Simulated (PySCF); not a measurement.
[Co(H2O)4(NH3)2]3+ (charge 3, multiplicity 3), TPSSh-D3(BJ)/def2-TZVP // r2SCAN-D4/def2-SVP in PySCF. The run hit its time limit unfinished.

```python
import json, numpy as np
from pyscf import gto, dft
from fastk import lowrank_exchange
atoms = """
Co    -0.112368     0.011982    -0.051109
O      0.743274     1.463309     0.967168
H      1.620768     1.312926     1.374559
H      0.564425     2.423441     1.023884
O     -0.769424    -0.732234     1.768951
H     -0.829525    -0.177404     2.573464
H     -1.009385    -1.633045     2.067939
O      0.770772     0.759741    -1.785166
H      1.149982     1.658461    -1.864475
H      0.993841     0.324990    -2.633295
O      1.538211    -1.102534     0.195763
H      2.333760    -1.077788    -0.372686
H      1.735293    -1.682248     0.958516
N     -0.925181    -1.477678    -1.056930
H     -0.227099    -2.231800    -1.159654
H     -1.235295    -1.222830    -2.008627
H     -1.744836    -1.897781    -0.589582
N     -1.756974     1.115030    -0.279738
H     -1.794519     1.562267    -1.210450
H     -1.819399     1.873971     0.416601
H     -2.633275     0.579910    -0.172299
"""
def scf(charge, spin, dm0=None):
    mol = gto.M(atom=atoms, basis='def2-tzvp', ecp={}, charge=charge, spin=spin, verbose=4, max_memory=5040)
    mf = dft.KS(mol, xc='tpssh').density_fit(auxbasis="def2-universal-jkfit")
    mf.disp = 'd3bj'
    mf.grids.level = 3
    mf.conv_tol = 1e-8
    mf.max_cycle = 120
    mf.level_shift = 0.25
    mf.kernel(dm0)
    if not mf.converged:
        mf = mf.newton().run(mf.mo_coeff, mf.mo_occ).undo_soscf()
    return mf
mf = scf(3, 2)
lowrank_exchange(mf)  # same exchange matrices as the stock routine, built faster for response steps
mo, _, stable, _ = mf.stability(return_status=True)
if not stable:
    mf.kernel(mf.make_rdm1(mo, mf.mo_occ))
e, occ = np.ravel(mf.mo_energy), np.ravel(mf.mo_occ)
ev = 27.211386245988
occupied, empty = np.sort(e[occ > 0]) * ev, np.sort(e[occ == 0]) * ev
print("highest occupied levels (eV):", np.round(occupied[-6:], 3))
print("lowest empty levels (eV):", np.round(empty[:6], 3))
res = dict(converged=bool(mf.converged), energy=mf.e_tot, dispersion=float(mf.get_dispersion()) if mf.do_disp() else 0.0, nlc=bool(mf.do_nlc()), nao=mf.mol.nao, cycles=mf.cycles,
           occupied=occupied[-8:].tolist(), empty=empty[:8].tolist(), dipole=mf.dip_moment().tolist(), s2=float(mf.spin_square()[0]),
           mulliken=mf.mulliken_pop(verbose=3)[1].tolist(), meta_lowdin=mf.mulliken_meta(verbose=3)[1].tolist())
res["spin_pop"] = mf.mulliken_spin_pop(verbose=3)[1].tolist()
json.dump(res, open("result.json", "w"))
```

The last lines of the output:

```
  beta  nocc = 41  HOMO = -0.772368050492018  LUMO = -0.451656167348044
  HOMO = -0.772368050492  LUMO = -0.451656167348  gap/eV = 8.72701
cycle= 119 E= -1800.76493027391  delta_E= -8.79e-06  |g|= 0.0038  |ddm|= 0.00153
  alpha nocc = 43  HOMO = -0.773570883586441  LUMO = -0.34121824061058
  beta  nocc = 41  HOMO = -0.772162399534841  LUMO = -0.451538605164227
  HOMO = -0.772162399535  LUMO = -0.451538605164  gap/eV = 8.72462
cycle= 120 E= -1800.76492113523  delta_E= 9.14e-06  |g|= 0.00465  |ddm|= 0.00213
SCF not converged.
SCF energy = -1800.76492113523 after 120 cycles  <S^2> = 2.042387  2S+1 = 3.0281262

******** <class 'pyscf.soscf.newton_ah.SecondOrderDFUKS'> ********
method = SecondOrderDFUKS
initial guess = minao
damping factor = 0
level_shift factor = 0.25
DIIS = <class 'pyscf.scf.diis.CDIIS'>
diis_start_cycle = 1
diis_space = 8
diis_damp = 0
SCF conv_tol = 1e-08
SCF conv_tol_grad = None
SCF max_cycles = 120
direct_scf = False
number electrons alpha = 43  beta = 41
XC library pyscf.dft.libxc version 7.1.2
    S. Lehtola, C. Steigemann, M. J. T. Oliveira, and M. A. L. Marques,  SoftwareX 7, 1–5 (2018)
XC functionals = tpssh
    V. N. Staroverov, G. E. Scuseria, J. Tao, and J. P. Perdew,  J. Chem. Phys. 119, 12129 (2003)
radial grids:
    Treutler-Ahlrichs [JCP 102, 346 (1995); DOI:10.1063/1.469408] (M4) radial grids

becke partition: Becke, JCP 88, 2547 (1988); DOI:10.1063/1.454033
grids dens level: 3
symmetrized grids: False
small_rho_cutoff = 0
******** <class 'pyscf.df.df_jk.DFUKS'> Newton solver flags ********
SCF tol = 1e-08
conv_tol_grad = None
max. SCF cycles = 120
direct_scf = False
max_cycle_inner = 12
max_stepsize = 0.05
ah_start_tol = 1e+09
ah_level_shift = 0
ah_conv_tol = 1e-12
ah_lindep = 1e-14
ah_start_cycle = 1
ah_max_cycle = 40
ah_grad_trust_region = 2.5
kf_interval = 4
kf_trust_region = 5
canonicalization = True
Set conv_tol_grad to 0.0001
  alpha nocc = 43  HOMO = -0.774082343463772  LUMO = -0.591840795376254
  beta  nocc = 41  HOMO = -0.772769129074834  LUMO = -0.701927107733883
  HOMO = -0.772769129075  LUMO = -0.701927107734  gap/eV = 1.92771
Initial guess E= -1800.76492113523  |g|= 0.00465387
macro= 0  E= -1800.76473231183  delta_E= 0.000188823  |g|= 8.12426e-05  4 KF 22 JK
macro= 1  E= -1800.76473231185  delta_E= -1.86446e-11  |g|= 3.60186e-05  1 KF 2 JK
Canonicalize SCF orbitals
macro X = 2  E=-1800.76473231185  |g|= 3.60186e-05  total 6 KF 27 JK
converged SCF energy = -1800.76473231185  <S^2> = 2.0388693  2S+1 = 3.0258019
```
